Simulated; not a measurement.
Ionisation ladder of nobelium, from No XXIII to No XLIV. Each ion is in the ground configuration listed by NIST, and IE = E(next ion) - E(this ion). Calculated with a radial shooting solver on a logarithmic mesh with Libxc functionals: Dirac Kohn-Sham, relativistic LDA (MacDonald-Vosko exchange, VWN5 correlation), spin-unpolarised, spherical densities, finite nucleus; open shells fill j = l - 1/2 first; Fermi nuclear charge, rms radius 5.9 fm (estimated from 0.836 A^(1/3) + 0.57 fm).

| species | configuration | E (hartree) | IE, Delta-SCF (eV) | -e(HOMO) (eV) | HOMO | <r> HOMO (bohr) | IE, NIST (eV) | kind | error (eV) |
|---|---|---|---|---|---|---|---|---|---|
| No XXIII | [Hg] | -36476.1392 | 502.00 | 490.33 | 6s1/2 | 0.970 | 496 | theory | +6.0 |
| No XXIV | [Xe] 4f14 5d10 6s1 | -36457.6911 | 525.33 | 513.67 | 6s1/2 | 0.961 | 520 | theory | +5.3 |
| No XXV | [Xe] 4f14 5d10 | -36438.3857 | 701.63 | 684.67 | 5d5/2 | 0.662 | 701 | theory | +0.6 |
| No XXVI | [Xe] 4f14 5d9 | -36412.6013 | 735.82 | 718.66 | 5d5/2 | 0.657 | 734 | theory | +1.8 |
| No XXVII | [Xe] 4f14 5d8 | -36385.5606 | 770.39 | 753.04 | 5d5/2 | 0.652 | 768 | theory | +2.4 |
| No XXVIII | [Xe] 4f14 5d7 | -36357.2493 | 805.34 | 787.80 | 5d5/2 | 0.646 | 805 | theory | +0.3 |
| No XXIX | [Xe] 4f14 5d6 | -36327.6535 | 840.66 | 822.94 | 5d5/2 | 0.641 | 840 | theory | +0.7 |
| No XXX | [Xe] 4f14 5d5 | -36296.7597 | 876.35 | 858.45 | 5d5/2 | 0.636 | 875 | theory | +1.3 |
| No XXXI | [Xe] 4f14 5d4 | -36264.5545 | 935.34 | 916.82 | 5d3/2 | 0.615 | 934 | theory | +1.3 |
| No XXXII | [Xe] 4f14 5d3 | -36230.1813 | 972.62 | 953.93 | 5d3/2 | 0.611 | 969 | theory | +3.6 |
| No XXXIII | [Xe] 4f14 5d2 | -36194.4380 | 1010.2 | 991.38 | 5d3/2 | 0.606 | 1010 | theory | +0.2 |
| No XXXIV | [Xe] 4f14 5d1 | -36157.3121 | 1048.2 | 1029.2 | 5d3/2 | 0.602 | 1045 | theory | +3.2 |
| No XXXV | [Xe] 4f14 | -36118.7916 | 1219.7 | 1199.9 | 5p3/2 | 0.580 | 1220 | theory | -0.3 |
| No XXXVI | [Kr] 4d10 4f14 5s2 5p5 | -36073.9694 | 1259.3 | 1239.4 | 5p3/2 | 0.577 | 1260 | theory | -0.7 |
| No XXXVII | [Kr] 4d10 4f14 5s2 5p4 | -36027.6915 | 1299.1 | 1279.2 | 5p3/2 | 0.574 | 1300 | theory | -0.9 |
| No XXXVIII | [Kr] 4d10 4f14 5s2 5p3 | -35979.9507 | 1339.0 | 1319.1 | 5p3/2 | 0.570 | 1350 | theory | -11.0 |
| No XXXIX | [Kr] 4d10 4f14 5s2 5p2 | -35930.7415 | 1525.6 | 1503.3 | 5p1/2 | 0.513 | 1500 | theory | +25.6 |
| No XL | [Kr] 4d10 4f14 5s2 5p1 | -35874.6757 | 1570.3 | 1547.9 | 5p1/2 | 0.511 | 1550 | theory | +20.3 |
| No XLI | [Kr] 4d10 4f14 5s2 | -35816.9680 | 1702.8 | 1680.1 | 5s1/2 | 0.502 | 1680 | theory | +22.8 |
| No XLII | [Kr] 4d10 4f14 5s1 | -35754.3929 | 1748.0 | 1725.4 | 5s1/2 | 0.500 | 1730 | theory | +18.0 |
| No XLIII | [Kr] 4d10 4f14 | -35690.1567 | 2078.6 | 2040.0 | 4f7/2 | 0.283 | 1920 | theory | +158.6 |
| No XLIV | [Kr] 4d10 4f13 | -35613.7690 | 2156.5 | 2117.4 | 4f7/2 | 0.281 | 2010 | theory | +146.5 |

Reference values: NIST Atomic Spectra Database (exp. = measured, semi-emp. = semi-empirical, theory = theoretical value adopted there). The ionisation energy per charge of the ion left behind rises most, in proportion, at No XXV ([Xe] 4f14 5d10), from 21.889 to 28.065 eV. Spin polarisation and multiplet splitting are left out, so open shells lie too high by an amount that depends on their filling.

Beside tabulated values, note that spin-unpolarised runs miss the spin-polarisation part of the exchange energy of open shells.

Cost: 23 timed runs behind this took 0.1 to 0.14 s of wall time each (median 0.13 s), on one thread (processor not recorded).
